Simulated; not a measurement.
Harmonic frequencies (cm⁻¹) at PBE0-D4/def2-TZVP from the program: 49, 114, 128, 155, 256, 348, 387, 446, 478, 521, 559, 637, 678, 725, 744, 802, 878, 886, 901, 921, 949, 1022, 1272, 1451, 1453, 1924, 2176, 2186, 2617, 3054, 3138, 3141, 3415.

Each molecule was computed in one conformer, which needn't be the lowest.

Question: Which molecule is it?
A. `Cl[SiH]1[SiH2][SiH2]1`
B. `[NH2][AlH][AlH2]`
C. `OB[SiH](O)F`
D. `C#CSB[SiH2]C`

Answer: D.

Wall-clock times of runs on species here: PBE0-D4/def2-TZVP vibrational analysis (4 runs), 72 s to 4.9 min each. They ran on 2 to 4 threads of Arm Neoverse V1 or Arm Neoverse V2 (where recorded). Some shared hosts; development build.
